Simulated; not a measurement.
All-electron atom: U in [Rn] 5f3 6d1 7s2. Method: non-relativistic Kohn-Sham, exchange-only LDA, spin-polarised, spherical densities, point nucleus; open shells are filled with parallel spins first (spin-orbit coupling, left out, can overturn this in heavy ions); relativity is left out, which matters for an element this heavy; computed with a radial shooting solver on a logarithmic mesh with Libxc functionals.

Radial electron density D(r) = 4 pi r^2 rho(r):

| r (bohr) | D(r) (e/bohr) | spin D(r) |
|---|---|---|
| 0.002029 | 20.00 | 0.0000167 |
| 0.002794 | 32.95 | 0.0000265 |
| 0.003879 | 52.07 | 0.0000383 |
| 0.005385 | 76.27 | 0.0000447 |
| 0.007475 | 100.9 | 0.0000243 |
| 0.01038 | 117.1 | -0.0000677 |
| 0.0144 | 117.9 | -0.000293 |
| 0.02 | 110.9 | -0.000644 |
| 0.02776 | 121.0 | -0.000770 |
| 0.03853 | 154.8 | 0.000536 |
| 0.05307 | 170.7 | 0.00605 |
| 0.07367 | 150.1 | 0.0257 |
| 0.1023 | 154.7 | 0.0969 |
| 0.142 | 161.1 | 0.302 |
| 0.1971 | 114.0 | 0.610 |
| 0.2736 | 119.2 | 0.588 |
| 0.3798 | 99.12 | 0.0743 |
| 0.5272 | 43.94 | 0.325 |
| 0.7318 | 37.33 | 1.87 |
| 1.008 | 21.93 | 2.71 |
| 1.399 | 10.77 | 2.08 |
| 1.942 | 6.534 | 1.13 |
| 2.696 | 2.355 | 0.549 |
| 3.743 | 0.9184 | 0.246 |
| 5.195 | 0.4831 | 0.0481 |
| 7.212 | 0.1429 | -0.0121 |
| 10.01 | 0.01686 | -0.00452 |
| 13.9 | 0.0006404 | -0.000289 |

D(r) has 4 maxima, at r = 0.0124, 0.0506, 0.127, 0.304 bohr, and minima at 0.0210, 0.0837, 0.222 bohr, inside which lie 1.91, 11.39, 30.91 electrons.

Run time: the calculation behind this needed 0.28 s on one thread (processor not recorded).
